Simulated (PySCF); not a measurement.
AtI: one state, many levels of theory

State: ¹Σ⁺ (singlet), closed shell. Set-up: At def2-TZVPP with ECP60, I def2-TZVPP with ECP28; scalar-relativistic core potentials (PySCF 2.14). De refers to At + I in their high-spin ground configurations, without counterpoise correction. A positive dipole means At(−)I(+).

```csv
Level,Re (Å),ωe (cm⁻¹),De (eV),μ (D)
RHF,2.755,202,0.54,-0.82
RHF-MP2,2.733,200,1.98,n/a
RHF-SCS-MP2,2.752,194,1.82,n/a
RHF-CCSD,2.760,192,1.59,n/a
RHF-CCSD(T),2.771,186,1.76,n/a
PBE,2.778,183,2.13,-0.63
r²SCAN,2.763,189,1.91,-0.66
B3LYP,2.787,183,1.80,-0.65
PBE0,2.746,195,1.94,-0.67
r²SCAN0,2.740,198,1.77,-0.68
M06,2.782,186,2.02,-0.75
BHandHLYP,2.756,195,1.56,-0.71
LC-ωPBE,2.714,210,1.62,-0.77
```

Problem. Which functional lies closest to RHF-CCSD(T) in De, which farthest, and by how much do they differ from it?

Solution. Closest is r²SCAN0 (-3.1 pm in Re, +6.5 % in ωe, +0.01 eV in De against RHF-CCSD(T) in the same basis), farthest PBE (+0.7 pm in Re, -1.6 % in ωe, +0.37 eV in De). CCSD(T) converges more slowly with the basis than the functionals do and binds too weakly in this one, so the order can change at the basis-set limit.

Problem. What does a quarter of exact exchange do here, going from PBE to PBE0?

Solution. PBE0 less PBE: -3.2 pm in Re, +6.6 % in ωe, -0.19 eV in De. Exact exchange removes part of the self-interaction that spreads semilocal densities, and in most molecules shortens and stiffens the bond and lowers De.

Problem. What does a quarter of exact exchange do here, going from r²SCAN to r²SCAN0?

Solution. r²SCAN0 less r²SCAN: -2.3 pm in Re, +4.8 % in ωe, -0.14 eV in De. Exact exchange removes part of the self-interaction that spreads semilocal densities, and in most molecules shortens and stiffens the bond and lowers De.

Correlated steps freeze 8 core orbitals. These are scalar-relativistic numbers at best; spin–orbit coupling would shift them, the dissociation energy most. Where the molecule has an RHF reference, its open-shell atoms are computed with UHF.

The whole job (state search and all levels along the bond) took about 8.5 min on 2 threads of Arm Neoverse V1 (shared host), peak memory 2.6 GiB.
